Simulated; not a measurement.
Reactions of `BCB(C)C`.

Calculated with an electronic-structure code (gas phase, PBE0-D4/def2-TZVP geometries, no zero-point term in ΔE). CCSD(T)/CBS is the MP2 limit (def2-TZVPP, def2-QZVPP) plus CCSD(T) − MP2 in def2-TZVPP, frozen cores. This one scheme is used for every species. Functionals use def2-TZVPP. B3LYP here is the variant with VWN-RPA as its local correlation; programs differ in this. Elements past krypton have def2 core potentials. For Ga, Mo outer-core shells are correlated without core-valence functions, which leaves a few kJ/mol of doubt a bond. Scalar relativity is left out up to krypton. One conformer a species, not always the lowest.

| reaction | B3LYP-D4 (eV) | PBE0-D4 (eV) | CCSD(T)/CBS(def2) (eV) |
| --- | --- | --- | --- |
| `BCB(C)C` + `O[SiH2]C=S` → `CB(C)C=S` + `BC[SiH2]O` | -0.12 | -0.11 | -0.09 |
| `BCB(C)C` + `FB(F)S` → `CSB(F)F` + `BCBC` | 0.60 | 0.62 | 0.61 |
| `BCB(C)C` + H₂O → `CB(C)O` + `BC` | -1.31 | -1.23 | -1.22 |
| `BCB(C)C` → `BCBCC` | 0.63 | 0.64 | 0.62 |
| `BCB(C)C` + `NC1(F)C=C1` → `BC1(F)C=C1` + `CB(C)CN` | 0.46 | 0.53 | 0.48 |
| `BCB(C)C` + `BN` → `CB(C)BN` + `BC` | 0.51 | 0.50 | 0.54 |
| `BCB(C)C` + `N[SiH2]CO` → `BN[SiH2]CO` + `CB(C)C` | -1.23 | -1.16 | -1.19 |
| `BCB(C)C` + `[OH][Mo]([OH])([F])([F])([F])[Cl]` → `C[O][Mo]([OH])([F])([F])([F])[Cl]` + `BCBC` | 0.56 | 0.64 | 0.56 |
| `BCB(C)C` + `BNC` → `BN(B)C` + `CB(C)C` | -0.80 | -0.74 | -0.81 |
| `BCB(C)C` + `[GaH3]` → `B[CH2][GaH2]` + `CBC` | -0.04 | -0.02 | -0.09 |

Largest T1 diagnostic: 0.025, for `[OH][Mo]([OH])([F])([F])([F])[Cl]`, so its coupled-cluster energy is less sure.

Wall-clock times of runs on species here (3 to 15 atoms): PBE0-D4/def2-TZVPP single point (26 runs), 0.2 to 11 s each on 2 to 4 threads, plus one NVIDIA H100 GPU for 2 of the runs; PBE0-D4/def2-TZVP vibrational analysis (20 runs), 0.8 s to 3.3 min each on 2 to 4 threads, plus one NVIDIA H100 GPU for 2 of the runs. They ran on various AMD EPYC, Arm Neoverse and Intel Xeon processors (where recorded). Some hosts and some GPUs were shared with other jobs. The program was a development build.
